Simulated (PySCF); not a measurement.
H5AsFGaO2 (SMILES [AsH3].[OH][Ga]([OH])[F]), singlet, at a GFN2-xTB geometry (such geometries of metal compounds can be far from the true shape); CASSCF(6,5)/STO-3G (PySCF).

The PySCF input:
```python
from pyscf import gto, scf, mcscf
import numpy

mol = gto.M(
    atom='''
Ga   -0.140231    0.444956    0.847383
F     1.247808    1.186578    1.630071
O    -0.529262   -1.184950    1.323336
H    -0.594517   -1.529236    2.210802
O    -1.295188    1.528764    0.131019
H    -1.383593    2.443318    0.389030
As    0.281309   -0.740061   -1.479046
H     0.919555   -2.078531   -1.651413
H     0.551310   -0.368806   -2.908089
H    -1.063474   -1.268081   -1.806176
''',
    basis='sto-3g',
    charge=0,
    spin=0,
    verbose=4,
)

mf = scf.RHF(mol)
mf.kernel()
mc = mcscf.CASSCF(mf, 5, 6)
mc.fix_spin_(ss=0.0)
mc.kernel()
occ = numpy.linalg.eigvalsh(mc.fcisolver.make_rdm1(mc.ci, mc.ncas, mc.nelecas))[::-1]
ss = mc.fcisolver.spin_square(mc.ci, mc.ncas, mc.nelecas)[0]
print('natural occupations', occ.round(4), ' <S^2>', round(ss, 4))
```

Task: Predict the main parts of the log of this PySCF run.

Result: 
```
PySCF version 2.14.0

[INPUT] verbose = 4
[INPUT] num. atoms = 10
[INPUT] num. electrons = 94
[INPUT] charge = 0
[INPUT] spin (= nelec alpha-beta = 2S) = 0
[INPUT] symmetry False subgroup None
[INPUT] Mole.unit = angstrom
[INPUT] Symbol           X                Y                Z      unit          X                Y                Z       unit  Magmom
[...]
nuclear repulsion = 705.194337122913
number of shells = 30
number of NR pGTOs = 168
number of NR cGTOs = 56
basis = sto-3g
ecp = {}

******** <class 'pyscf.scf.hf.RHF'> ********
method = RHF
initial guess = minao
damping factor = 0
level_shift factor = 0
DIIS = <class 'pyscf.scf.diis.CDIIS'>
diis_start_cycle = 1
diis_space = 8
diis_damp = 0
SCF conv_tol = 1e-09
SCF conv_tol_grad = None
SCF max_cycles = 50
direct_scf = True
direct_scf_tol = 1e-13
Set gradient conv threshold to 3.16228e-05
Initial guess from minao.
init E= -4353.28868670761
[...]
cycle= 1 E= -4358.52487204674  delta_E= -5.24  |g|= 0.782  |ddm|=  3.6
[...]
cycle= 2 E= -4358.79639068571  delta_E= -0.272  |g|= 0.131  |ddm|= 1.46
[...]
cycle= 3 E= -4358.80672344524  delta_E= -0.0103  |g|= 0.0459  |ddm|= 0.328
[...]
cycle= 4 E= -4358.80780907957  delta_E= -0.00109  |g|= 0.0135  |ddm|= 0.0966
[...]
cycle= 5 E= -4358.80797936983  delta_E= -0.00017  |g|= 0.00391  |ddm|= 0.0477
[...]
cycle= 6 E= -4358.8079992458  delta_E= -1.99e-05  |g|= 0.00161  |ddm|= 0.0159
[...]
cycle= 7 E= -4358.8080032285  delta_E= -3.98e-06  |g|= 0.000555  |ddm|= 0.00844
[...]
cycle= 8 E= -4358.80800376908  delta_E= -5.41e-07  |g|= 0.000182  |ddm|= 0.00326
[...]
cycle= 9 E= -4358.8080038291  delta_E= -6e-08  |g|= 6.65e-05  |ddm|= 0.00107
[...]
cycle= 10 E= -4358.80800383758  delta_E= -8.48e-09  |g|= 2.67e-05  |ddm|= 0.000407
[...]
cycle= 11 E= -4358.80800383892  delta_E= -1.34e-09  |g|= 1.11e-05  |ddm|= 0.000165
[...]
cycle= 12 E= -4358.80800383918  delta_E= -2.55e-10  |g|= 2.99e-06  |ddm|= 8.34e-05
[...]
Extra cycle  E= -4358.80800383919  delta_E= -1.64e-11  |g|= 1.65e-06  |ddm|= 8.65e-06
converged SCF energy = -4358.80800383919

******** <class 'pyscf.mcscf.mc1step.CASSCF'> ********
CAS (3e+3e, 5o), ncore = 44, nvir = 7
max_cycle_macro = 50
max_cycle_micro = 4
conv_tol = 1e-07
conv_tol_grad = None
orbital rotation max_stepsize = 0.02
orbital rotation threshold for CI restart = 0.01
augmented hessian ah_max_cycle = 30
augmented hessian ah_conv_tol = 1e-12
augmented hessian ah_linear dependence = 1e-14
augmented hessian ah_level shift = 1e-08
augmented hessian ah_start_tol = 2.5
augmented hessian ah_start_cycle = 3
augmented hessian ah_grad_trust_region = 3
kf_trust_region = 3
kf_interval = 4
ci_response_space = 4
ci_grad_trust_region = 3
with_dep4 0
natorb = False
canonicalization = True
sorting_mo_energy = False
ao2mo_level = 2
internal_rotation = False
******** <class 'pyscf.fci.addons.SpinPenaltyFCISolver'> ********
max. cycles = 50
conv_tol = 1e-08
davidson only = True
linear dependence = 1e-12
level shift = 0.001
max iter space = 12
nroots = 1
pspace_size = 400
spin = None
CASCI E = -4358.80823061748  S^2 = 0.0000000
Set conv_tol_grad to 0.000316228
macro iter   1 ( 21 JK    4 micro), CASSCF E = -4358.80892683187  dE = -6.96214398e-04  S^2 = 0.0000000
               |grad[o]|=0.00183  |grad[c]|=0.151  |ddm|=0.0464  |maxRot[o]|=0.159
macro iter   2 ( 17 JK    4 micro), CASSCF E = -4358.80902999845  dE = -1.03166572e-04  S^2 = 0.0000000
               |grad[o]|=0.0184  |grad[c]|=0.0783  |ddm|=0.00562  |maxRot[o]|=0.0682
macro iter   3 ( 17 JK    4 micro), CASSCF E = -4358.80895626223  dE =  7.37362161e-05  S^2 = 0.0000000
               |grad[o]|=0.0176  |grad[c]|=0.0503  |ddm|= 0.01  |maxRot[o]|=0.0809
macro iter   4 ( 21 JK    4 micro), CASSCF E = -4358.80933518666  dE = -3.78924428e-04  S^2 = 0.0000000
               |grad[o]|=0.0135  |grad[c]|=0.00443  |ddm|=0.000673  |maxRot[o]|=0.0791
macro iter   5 ( 17 JK    4 micro), CASSCF E = -4358.80943352000  dE = -9.83333457e-05  S^2 = 0.0000000
[...]
               |grad[o]|=0.000849  |grad[c]|=0.0555  |ddm|=5.15e-06  |maxRot[o]|=0.0673
macro iter  33 (  7 JK    2 micro), CASSCF E = -4358.82439493164  dE = -6.10365532e-07  S^2 = 0.0000000
               |grad[o]|=0.000736  |grad[c]|=0.0509  |ddm|=6.79e-06  |maxRot[o]|=0.0686
macro iter  34 (  7 JK    2 micro), CASSCF E = -4358.82439552014  dE = -5.88498551e-07  S^2 = 0.0000000
               |grad[o]|=0.000607  |grad[c]|=0.0458  |ddm|=1.03e-05  |maxRot[o]|=0.0692
macro iter  35 (  7 JK    2 micro), CASSCF E = -4358.82439607960  dE = -5.59460204e-07  S^2 = 0.0000000
               |grad[o]|=0.000526  |grad[c]|=0.0409  |ddm|=1.14e-05  |maxRot[o]|=0.0696
macro iter  36 (  7 JK    2 micro), CASSCF E = -4358.82439660445  dE = -5.24846655e-07  S^2 = 0.0000000
               |grad[o]|=0.000436  |grad[c]|=0.0366  |ddm|=1.34e-05  |maxRot[o]|=0.0697
macro iter  37 (  7 JK    2 micro), CASSCF E = -4358.82439708767  dE = -4.83225449e-07  S^2 = 0.0000000
               |grad[o]|=0.000343  |grad[c]|=0.0333  |ddm|=1.46e-05  |maxRot[o]|=0.0698
macro iter  38 (  7 JK    2 micro), CASSCF E = -4358.82439754303  dE = -4.55358531e-07  S^2 = 0.0000000
               |grad[o]|=0.0003  |grad[c]|=0.0307  |ddm|=1.67e-05  |maxRot[o]|=0.0698
macro iter  39 (  7 JK    2 micro), CASSCF E = -4358.82439805596  dE = -5.12934093e-07  S^2 = 0.0000000
               |grad[o]|=0.000236  |grad[c]|=0.0275  |ddm|=2.08e-05  |maxRot[o]|=0.0698
macro iter  40 (  7 JK    2 micro), CASSCF E = -4358.82439893058  dE = -8.74611032e-07  S^2 = 0.0000000
               |grad[o]|=0.000282  |grad[c]|=0.0182  |ddm|=3.81e-05  |maxRot[o]|=0.0664
macro iter  41 (  7 JK    2 micro), CASSCF E = -4358.82440046815  dE = -1.53757628e-06  S^2 = 0.0000000
               |grad[o]|=0.000265  |grad[c]|=0.00115  |ddm|=3.74e-05  |maxRot[o]|=0.0699
macro iter  42 (  7 JK    2 micro), CASSCF E = -4358.82440332530  dE = -2.85714941e-06  S^2 = 0.0000000
               |grad[o]|=0.000286  |grad[c]|=0.00823  |ddm|=4.37e-05  |maxRot[o]|=0.0699
macro iter  43 (  7 JK    2 micro), CASSCF E = -4358.82440831971  dE = -4.99440921e-06  S^2 = 0.0000000
               |grad[o]|=0.000296  |grad[c]|=0.0135  |ddm|=5.49e-05  |maxRot[o]|=0.0699
macro iter  44 (  7 JK    2 micro), CASSCF E = -4358.82441659455  dE = -8.27483473e-06  S^2 = 0.0000000
               |grad[o]|=0.000308  |grad[c]|=0.0178  |ddm|=6.49e-05  |maxRot[o]|=0.0699
macro iter  45 (  7 JK    2 micro), CASSCF E = -4358.82442965798  dE = -1.30634353e-05  S^2 = 0.0000000
               |grad[o]|=0.00032  |grad[c]|=0.0215  |ddm|=7.52e-05  |maxRot[o]|=0.0699
macro iter  46 (  7 JK    2 micro), CASSCF E = -4358.82445018425  dE = -2.05262695e-05  S^2 = 0.0000000
               |grad[o]|=0.000388  |grad[c]|=0.0254  |ddm|=8.98e-05  |maxRot[o]|=0.0699
macro iter  47 (  7 JK    2 micro), CASSCF E = -4358.82448223250  dE = -3.20482532e-05  S^2 = 0.0000000
               |grad[o]|=0.000406  |grad[c]|=0.0286  |ddm|=0.000117  |maxRot[o]|=0.0699
macro iter  48 (  7 JK    2 micro), CASSCF E = -4358.82453509427  dE = -5.28617693e-05  S^2 = 0.0000000
               |grad[o]|=0.00062  |grad[c]|=0.0327  |ddm|=0.000157  |maxRot[o]|=0.0699
macro iter  49 (  7 JK    2 micro), CASSCF E = -4358.82462499698  dE = -8.99027109e-05  S^2 = 0.0000000
               |grad[o]|=0.000725  |grad[c]|=0.0339  |ddm|=0.000246  |maxRot[o]|=0.0699
macro iter  50 (  7 JK    2 micro), CASSCF E = -4358.82481342731  dE = -1.88430325e-04  S^2 = 0.0000000
               |grad[o]|=0.00125  |grad[c]|=0.0415  |ddm|=0.000532  |maxRot[o]|=0.0699
1-step CASSCF not converged,  50 macro (613 JK 145 micro) steps
CASSCF canonicalization
Density matrix diagonal elements [1.9922505  1.99989426 1.98049469 0.02073259 0.00662797]
CASSCF energy = -4358.82481342731
CASCI E = -4358.82481342731  E(CI) = -81.0091530071641  S^2 = 0.0000000
natural occupations [2.0000e+00 2.0000e+00 1.9727e+00 2.7100e-02 2.0000e-04]  <S^2> 0.0
```

Convergence was not reached.
